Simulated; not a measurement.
**Nudged elastic band run: FH$_{9}$OSi$_{2}$**

Input file:

```yaml
crystal:
  periodic: [false, false, false]
  atoms:
    - { symbol: Si, position_ang: [-0.424515, -1.056186, 1.189029] }
    - { symbol: H, position_ang: [1.027847, -0.684238, 1.342036] }
    - { symbol: H, position_ang: [-0.511831, -2.441903, 0.634171] }
    - { symbol: H, position_ang: [-0.981498, -1.082958, 2.589374] }
    - { symbol: Si, position_ang: [-1.560998, 0.537865, -0.116424] }
    - { symbol: H, position_ang: [1.232888, -0.274001, -1.406845] }
    - { symbol: F, position_ang: [0.513342, -0.917072, -1.574214] }
    - { symbol: H, position_ang: [1.582385, 1.629737, -0.729134] }
    - { symbol: O, position_ang: [2.216403, 0.888695, -0.836535] }
    - { symbol: H, position_ang: [-2.617072, 1.226908, 0.709141] }
    - { symbol: H, position_ang: [-0.626321, 1.632508, -0.564918] }
    - { symbol: H, position_ang: [-2.227134, -0.049481, -1.31922] }
    - { symbol: H, position_ang: [2.376502, 0.590227, 0.083738] }
magnetization:
  spin_polarized: true
basis:
  gaussian: { orbitals: "6-31G*" }
hamiltonian:
  xc: revpbe
  dispersion: d4
neb:
  order_check: false
  images: 9
  f_tol: 0.05
  max_iterations: 60
  final_atoms:
    - { symbol: Si, position_ang: [-0.59823879, -1.40582058, 0.38429279] }
    - { symbol: H, position_ang: [2.43195856, 1.67159573, 1.75487438] }
    - { symbol: H, position_ang: [-1.63856458, -2.37217168, 0.88677595] }
    - { symbol: H, position_ang: [0.40635225, -1.20638602, 1.48668661] }
    - { symbol: Si, position_ang: [-1.56083254, 0.62468695, -0.30746903] }
    - { symbol: H, position_ang: [1.21778337, -0.60155799, -1.57319686] }
    - { symbol: F, position_ang: [0.16292725, -2.19998432, -0.85682589] }
    - { symbol: H, position_ang: [1.75744302, 1.65495153, 1.43186118] }
    - { symbol: O, position_ang: [1.24516982, 0.31888519, -1.23738797] }
    - { symbol: H, position_ang: [-2.97270291, 0.69300815, 0.22160548] }
    - { symbol: H, position_ang: [-0.82219404, 1.80708941, 0.24030811] }
    - { symbol: H, position_ang: [-1.63928678, 0.69639475, -1.80271188] }
    - { symbol: H, position_ang: [2.01018337, 0.31940988, -0.62861386] }
  initial_path:
    images:
      - { positions_ang: [[-0.424515, -1.056186, 1.189029], [1.027847, -0.684238, 1.342036], [-0.511831, -2.441903, 0.634171], [-0.981498, -1.082958, 2.589374], [-1.560998, 0.537865, -0.116424], [1.232888, -0.274001, -1.406845], [0.513342, -0.917072, -1.574214], [1.582385, 1.629737, -0.729134], [2.216403, 0.888695, -0.836535], [-2.617072, 1.226908, 0.709141], [-0.626321, 1.632508, -0.564918], [-2.227134, -0.049481, -1.31922], [2.376502, 0.590227, 0.083738]] }
      - { positions_ang: [[-0.42557933, -0.99608066, 1.09647064], [1.06052161, -0.52400815, 1.28780804], [-0.44144363, -2.3877225, 0.61249781], [-0.91865187, -1.01508608, 2.51205579], [-1.66210651, 0.54630269, -0.13276104], [1.28029971, -0.22588937, -1.35008615], [0.50184504, -0.86926596, -1.47345945], [1.64690444, 1.38810258, -0.48958385], [2.26771638, 0.83084391, -0.80231292], [-2.72204985, 1.14488309, 0.7215541], [-0.81296518, 1.68388514, -0.57643501], [-2.3195315, -0.04796095, -1.32941759], [2.5450387, 0.47209727, -0.07613139]] }
      - { positions_ang: [[-0.42664366, -0.93597532, 1.00391228], [1.09319623, -0.36377829, 1.23358008], [-0.37105626, -2.33354201, 0.59082462], [-0.85580574, -0.94721416, 2.43473758], [-1.76321502, 0.55474037, -0.14909807], [1.32771141, -0.17777774, -1.29332729], [0.49034808, -0.82145993, -1.37270491], [1.71142387, 1.14646815, -0.25003369], [2.31902975, 0.77299281, -0.76809083], [-2.8270277, 1.06285817, 0.7339672], [-0.99960936, 1.73526229, -0.58795202], [-2.41192901, -0.04644089, -1.33961518], [2.7135754, 0.35396754, -0.23600077]] }
      - { positions_ang: [[-0.42770799, -0.87586998, 0.91135392], [1.12587084, -0.20354844, 1.17935212], [-0.3006689, -2.27936151, 0.56915143], [-0.7929596, -0.87934224, 2.35741938], [-1.86432353, 0.56317806, -0.16543511], [1.37512312, -0.12966611, -1.23656844], [0.47885113, -0.77365389, -1.27195036], [1.77594331, 0.90483373, -0.01048354], [2.37034313, 0.71514172, -0.73386875], [-2.93200555, 0.98083326, 0.74638029], [-1.18625354, 1.78663943, -0.59946903], [-2.50432651, -0.04492084, -1.34981277], [2.88211209, 0.23583781, -0.39587016]] }
      - { positions_ang: [[-0.42877232, -0.81576464, 0.81879557], [1.15854545, -0.04331859, 1.12512416], [-0.23028153, -2.22518101, 0.54747824], [-0.73011347, -0.81147033, 2.28010117], [-1.96543205, 0.57161575, -0.18177215], [1.42253483, -0.08155448, -1.17980959], [0.46735417, -0.72584785, -1.17119581], [1.84046274, 0.66319931, 0.22906661], [2.42165651, 0.65729063, -0.69964666], [-3.0369834, 0.89880834, 0.75879339], [-1.37289771, 1.83801658, -0.61098604], [-2.59672402, -0.04340078, -1.36001036], [3.05064879, 0.11770808, -0.55573954]] }
      - { positions_ang: [[-0.42983665, -0.7556593, 0.72623721], [1.19122007, 0.11691127, 1.0708962], [-0.15989416, -2.17100051, 0.52580505], [-0.66726734, -0.74359841, 2.20278296], [-2.06654056, 0.58005343, -0.19810918], [1.46994654, -0.03344285, -1.12305074], [0.45585721, -0.67804181, -1.07044127], [1.90498218, 0.42156488, 0.46861677], [2.47296988, 0.59943953, -0.66542458], [-3.14196125, 0.81678343, 0.77120649], [-1.55954189, 1.88939372, -0.62250304], [-2.68912152, -0.04188073, -1.37020795], [3.21918549, -0.00042164, -0.71560893]] }
      - { positions_ang: [[-0.46351708, -0.88569156, 0.65784832], [1.43936777, 0.42784816, 1.20769184], [-0.45562824, -2.21123475, 0.59799923], [-0.45254342, -0.83615593, 2.05956369], [-1.96539895, 0.58898014, -0.21998115], [1.4195139, -0.14706588, -1.21307996], [0.39727122, -0.98243032, -1.02771819], [1.87547434, 0.66824221, 0.66126565], [2.22740987, 0.54332866, -0.77981726], [-3.10810958, 0.79202837, 0.66128629], [-1.41207232, 1.87293286, -0.44994081], [-2.47915457, 0.10577437, -1.45670873], [2.97738507, 0.06354466, -0.69820991]] }
      - { positions_ang: [[-0.4971975, -1.01572381, 0.58945944], [1.68751547, 0.73878505, 1.34448747], [-0.75136233, -2.25146898, 0.67019341], [-0.2378195, -0.92871345, 1.91634442], [-1.86425735, 0.59790684, -0.24185312], [1.36908127, -0.26068891, -1.30310919], [0.33868522, -1.28681882, -0.98499511], [1.84596651, 0.91491954, 0.85391453], [1.98184986, 0.4872178, -0.89420993], [-3.07425791, 0.76727332, 0.55136609], [-1.26460275, 1.856472, -0.27737858], [-2.26918763, 0.25342946, -1.54320952], [2.73558464, 0.12751096, -0.6808109]] }
      - { positions_ang: [[-0.53087793, -1.14575607, 0.52107055], [1.93566316, 1.04972195, 1.48128311], [-1.04709641, -2.29170322, 0.74238759], [-0.02309559, -1.02127097, 1.77312515], [-1.76311575, 0.60683354, -0.26372509], [1.31864863, -0.37431193, -1.39313841], [0.28009923, -1.59120732, -0.94227204], [1.81645868, 1.16159687, 1.04656342], [1.73628984, 0.43110693, -1.00860261], [-3.04040624, 0.74251826, 0.44144589], [-1.11713318, 1.84001114, -0.10481635], [-2.05922068, 0.40108456, -1.62971031], [2.49378422, 0.19147727, -0.66341188]] }
      - { positions_ang: [[-0.56455836, -1.27578832, 0.45268167], [2.18381086, 1.36065884, 1.61807874], [-1.34283049, -2.33193745, 0.81458177], [0.19162833, -1.1138285, 1.62990588], [-1.66197415, 0.61576025, -0.28559706], [1.268216, -0.48793496, -1.48316764], [0.22151324, -1.89559582, -0.89954896], [1.78695085, 1.4082742, 1.2392123], [1.49072983, 0.37499606, -1.12299529], [-3.00655457, 0.71776321, 0.33152568], [-0.96966361, 1.82355027, 0.06774588], [-1.84925373, 0.54873965, -1.71621109], [2.2519838, 0.25544357, -0.64601287]] }
      - { positions_ang: [[-0.59823879, -1.40582058, 0.38429279], [2.43195856, 1.67159573, 1.75487438], [-1.63856458, -2.37217168, 0.88677595], [0.40635225, -1.20638602, 1.48668661], [-1.56083254, 0.62468695, -0.30746903], [1.21778337, -0.60155799, -1.57319686], [0.16292725, -2.19998432, -0.85682589], [1.75744302, 1.65495153, 1.43186118], [1.24516982, 0.31888519, -1.23738797], [-2.97270291, 0.69300815, 0.22160548], [-0.82219404, 1.80708941, 0.24030811], [-1.63928678, 0.69639475, -1.80271188], [2.01018337, 0.31940988, -0.62861386]] }
```

Launched with:

```bash
$ dft run input.yaml --threads 2 --pin off --max-ram 3072MiB --backend cpu --events-out ev --progress --plain --runs-dir out
```

Output, in part (warnings, iteration lines, the closing report on the highest movable image, with atoms numbered from 0):

```
NEB end point (image 0): max|allowed force component| = 1.898e-2 eV/Å (the criterion of neb.relax_end_points is 1.000e-2)
NEB end point (image 10): max|allowed force component| = 1.432e-2 eV/Å (the criterion of neb.relax_end_points is 1.000e-2)
NEB iter   1: max|band force component| = 2.805e1 eV/Å  barrier→ = 4.3759 eV  barrier← = 5.1489 eV  Δτ_max = 0.2000 Å  (303 SCF iters)
NEB iter   2: max|band force component| = 2.669e0 eV/Å  barrier→ = 1.3599 eV  barrier← = 2.1328 eV  Δτ_max = 0.2000 Å  (281 SCF iters)
NEB iter   3: max|band force component| = 1.479e0 eV/Å  barrier→ = 1.4342 eV  barrier← = 2.2071 eV  Δτ_max = 0.2000 Å  (261 SCF iters)
NEB iter   4: max|band force component| = 2.253e0 eV/Å  barrier→ = 1.4860 eV  barrier← = 2.2589 eV  Δτ_max = 0.1024 Å  (265 SCF iters)
NEB iter   5: max|band force component| = 1.621e0 eV/Å  barrier→ = 1.2669 eV  barrier← = 2.0399 eV  Δτ_max = 0.1003 Å  (252 SCF iters)
NEB iter   6: max|band force component| = 1.486e0 eV/Å  barrier→ = 0.8718 eV  barrier← = 1.6447 eV  Δτ_max = 0.1002 Å  (252 SCF iters)
NEB iter   7: max|band force component| = 1.126e0 eV/Å  barrier→ = 0.7154 eV  barrier← = 1.4884 eV  Δτ_max = 0.0993 Å  (245 SCF iters)
NEB iter   8: max|band force component| = 5.303e-1 eV/Å  barrier→ = 0.6350 eV  barrier← = 1.4079 eV  Δτ_max = 0.0893 Å  (245 SCF iters)
NEB iter   9: max|band force component| = 4.988e-1 eV/Å  barrier→ = 0.6038 eV  barrier← = 1.3767 eV  CI = image 4  Δτ_max = 0.1996 Å  (243 SCF iters)
NEB iter  10: max|band force component| = 1.037e0 eV/Å  barrier→ = 0.9414 eV  barrier← = 1.7144 eV  CI = image 4  Δτ_max = 0.1026 Å  (249 SCF iters)
NEB iter  11: max|band force component| = 8.812e-1 eV/Å  barrier→ = 1.0789 eV  barrier← = 1.8518 eV  CI = image 4  Δτ_max = 0.1009 Å  (240 SCF iters)
NEB iter  12: max|band force component| = 8.018e-1 eV/Å  barrier→ = 1.1517 eV  barrier← = 1.9247 eV  CI = image 4  Δτ_max = 0.2000 Å  (248 SCF iters)
NEB iter  13: max|band force component| = 4.763e-1 eV/Å  barrier→ = 1.2196 eV  barrier← = 1.9925 eV  CI = image 4  Δτ_max = 0.1978 Å  (244 SCF iters)
NEB iter  14: max|band force component| = 3.745e-1 eV/Å  barrier→ = 1.1998 eV  barrier← = 1.9728 eV  CI = image 4  Δτ_max = 0.0998 Å  (241 SCF iters)
NEB iter  15: max|band force component| = 2.751e-1 eV/Å  barrier→ = 1.1990 eV  barrier← = 1.9719 eV  CI = image 4  Δτ_max = 0.0597 Å  (240 SCF iters)
NEB iter  16: max|band force component| = 2.448e-1 eV/Å  barrier→ = 1.1963 eV  barrier← = 1.9692 eV  CI = image 4  Δτ_max = 0.0636 Å  (231 SCF iters)
NEB iter  17: max|band force component| = 1.242e-1 eV/Å  barrier→ = 1.1887 eV  barrier← = 1.9616 eV  CI = image 4  Δτ_max = 0.0617 Å  (240 SCF iters)
NEB iter  18: max|band force component| = 1.675e-1 eV/Å  barrier→ = 1.1845 eV  barrier← = 1.9574 eV  CI = image 4  Δτ_max = 0.0308 Å  (242 SCF iters)
NEB iter  19: max|band force component| = 1.285e-1 eV/Å  barrier→ = 1.1807 eV  barrier← = 1.9536 eV  CI = image 4  Δτ_max = 0.0308 Å  (234 SCF iters)
NEB iter  20: max|band force component| = 1.215e-1 eV/Å  barrier→ = 1.1773 eV  barrier← = 1.9502 eV  CI = image 4  Δτ_max = 0.0309 Å  (243 SCF iters)
NEB iter  21: max|band force component| = 9.690e-2 eV/Å  barrier→ = 1.1735 eV  barrier← = 1.9465 eV  CI = image 4  Δτ_max = 0.0308 Å  (235 SCF iters)
NEB iter  22: max|band force component| = 9.813e-2 eV/Å  barrier→ = 1.1700 eV  barrier← = 1.9429 eV  CI = image 4  Δτ_max = 0.0308 Å  (241 SCF iters)
NEB iter  23: max|band force component| = 9.128e-2 eV/Å  barrier→ = 1.1666 eV  barrier← = 1.9395 eV  CI = image 4  Δτ_max = 0.0614 Å  (237 SCF iters)
NEB iter  24: max|band force component| = 8.339e-2 eV/Å  barrier→ = 1.1601 eV  barrier← = 1.9330 eV  CI = image 4  Δτ_max = 0.0615 Å  (233 SCF iters)
NEB iter  25: max|band force component| = 9.598e-2 eV/Å  barrier→ = 1.1542 eV  barrier← = 1.9271 eV  CI = image 4  Δτ_max = 0.0308 Å  (237 SCF iters)
NEB iter  26: max|band force component| = 9.972e-2 eV/Å  barrier→ = 1.1514 eV  barrier← = 1.9243 eV  CI = image 4  Δτ_max = 0.0154 Å  (231 SCF iters)
NEB iter  27: max|band force component| = 7.969e-2 eV/Å  barrier→ = 1.1501 eV  barrier← = 1.9231 eV  CI = image 4  Δτ_max = 0.0154 Å  (220 SCF iters)
NEB iter  28: max|band force component| = 7.412e-2 eV/Å  barrier→ = 1.1489 eV  barrier← = 1.9218 eV  CI = image 4  Δτ_max = 0.0154 Å  (218 SCF iters)
NEB iter  29: max|band force component| = 7.348e-2 eV/Å  barrier→ = 1.1477 eV  barrier← = 1.9206 eV  CI = image 4  Δτ_max = 0.0307 Å  (216 SCF iters)
NEB iter  30: max|band force component| = 7.079e-2 eV/Å  barrier→ = 1.1454 eV  barrier← = 1.9183 eV  CI = image 4  Δτ_max = 0.0614 Å  (225 SCF iters)
NEB iter  31: max|band force component| = 7.067e-2 eV/Å  barrier→ = 1.1412 eV  barrier← = 1.9141 eV  CI = image 4  Δτ_max = 0.0614 Å  (226 SCF iters)
NEB iter  32: max|band force component| = 7.555e-2 eV/Å  barrier→ = 1.1377 eV  barrier← = 1.9106 eV  CI = image 4  Δτ_max = 0.0308 Å  (229 SCF iters)
NEB iter  33: max|band force component| = 5.210e-2 eV/Å  barrier→ = 1.1363 eV  barrier← = 1.9092 eV  CI = image 4  Δτ_max = 0.0308 Å  (230 SCF iters)
NEB iter  34: max|band force component| = 4.676e-2 eV/Å  barrier→ = 1.1351 eV  barrier← = 1.9080 eV  CI = image 4  Δτ_max = 0.0000 Å  (492 SCF iters)
Total energy: -20658.63528184 eV, -759.1908436817 hartree
Atom 0 at    -0.316955    -0.803371     0.710176 Å, force    -0.012081    -0.008093     0.045772 eV/Å
Atom 1 at     1.137723    -0.068753     1.105274 Å, force     0.004879     0.002044    -0.006040 eV/Å
Atom 2 at    -0.326825    -2.302118     0.630026 Å, force     0.002438     0.001833    -0.002107 eV/Å
Atom 3 at    -0.536942    -0.628258     2.217892 Å, force    -0.007256     0.003674    -0.007957 eV/Å
Atom 4 at    -1.992595     0.566461    -0.201222 Å, force     0.006182     0.004219     0.011813 eV/Å
Atom 5 at     1.500588     0.076508    -1.129793 Å, force     0.024718     0.004300     0.005100 eV/Å
Atom 6 at     0.423253    -0.770126    -1.046196 Å, force     0.002826     0.009737    -0.046316 eV/Å
Atom 7 at     1.769204     0.349402     0.403336 Å, force    -0.018083    -0.013729     0.030782 eV/Å
Atom 8 at     2.272428     0.674672    -0.671754 Å, force     0.008414     0.013042    -0.024074 eV/Å
Atom 9 at    -3.151442     0.807557     0.727711 Å, force    -0.003840     0.005441    -0.001498 eV/Å
Atom 10 at    -1.360320     1.902054    -0.495152 Å, force    -0.003343    -0.006709    -0.004203 eV/Å
Atom 11 at    -2.517533     0.049321    -1.509103 Å, force    -0.000223    -0.008505     0.002587 eV/Å
Atom 12 at     3.099415     0.146750    -0.740996 Å, force    -0.004630    -0.007255    -0.003860 eV/Å
Dipole moment:     0.780822    -0.014869    -0.111686 e Å
```

It converged. Neighbouring images differ by up to 1.3 eV, so the band resolves the path poorly. A vibrational analysis at the climbing image gives one clearly imaginary mode, 999i cm⁻¹: a first-order saddle point. The orbitals stay closed-shell, which can raise the energy where a bond breaks towards radicals; this wasn't checked here.

Final band (atoms are numbered from 1 in the order of the input):

| image | path coordinate (Å) | energy (eV) | Si1–H2 (Å) | H6–F7 (Å) | H8–O9 (Å) |
| --- | --- | --- | --- | --- | --- |
| 0 | 0.00 | 0.00 | 1.51 | 0.98 | 0.98 |
| 1 | 0.91 | 0.02 | 1.51 | 0.98 | 0.98 |
| 2 | 1.83 | 0.04 | 1.51 | 0.98 | 0.98 |
| 3 | 2.74 | 0.16 | 1.51 | 0.99 | 0.99 |
| 4 | 3.66 | 1.14 | 1.68 | 1.37 | 1.23 |
| 5 | 4.91 | -0.14 | 2.54 | 1.79 | 1.98 |
| 6 | 6.17 | -0.64 | 3.38 | 1.98 | 2.35 |
| 7 | 7.42 | -0.71 | 3.80 | 1.96 | 2.46 |
| 8 | 8.68 | -0.76 | 3.80 | 1.95 | 2.71 |
| 9 | 9.93 | -0.77 | 4.42 | 1.98 | 3.27 |
| 10 | 11.19 | -0.77 | 4.53 | 2.04 | 3.03 |

Run time: 15 min on 2 threads of Arm Neoverse V1, with other jobs on the host, peak memory 0.18 GiB.
